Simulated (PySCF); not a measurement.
A homologous series of growing length: n-germane silyl/silyl. Gas-phase values, no solvent. One relaxed conformer stands for each flexible species; it need not be the lowest. Strings in code marks are SMILES.

Level of theory: PBE-D3(BJ)/def2-TZVP // r2SCAN-D4/def2-SVP (PySCF 2.14.0). 

```csv
n,species,LUMO (eV)
2,`[SiH3][GeH2][GeH2][SiH3]` (Si–Ge–Ge–Si torsion 178°),-1.23
3,"`[SiH3][GeH2][GeH2][GeH2][SiH3]` (Si–Ge–Ge–Ge torsion 175°, Ge–Ge–Ge–Si torsion 178°)",-1.47
4,`[SiH3][GeH2][GeH2][GeH2][GeH2][SiH3]`,-1.63
5,`[SiH3][GeH2][GeH2][GeH2][GeH2][GeH2][SiH3]`,-1.75
6,`[GeH2]([GeH2][GeH2][GeH2][SiH3])[GeH2][GeH2][SiH3]`,-1.85
7,`[SiH3][GeH2][GeH2][GeH2][GeH2][GeH2][GeH2][GeH2][SiH3]`,-1.93
```

Q: Fit the LUMO to a + b/n by least squares and give the limit of the infinite chain.

A: a = -2.15 eV and b = 1.92 eV, with a largest residual of 0.05 eV. The limit a is a rough one, since the points curve away from a straight line in 1/n: at n = 7 the LUMO already lies below the fit and is still falling.
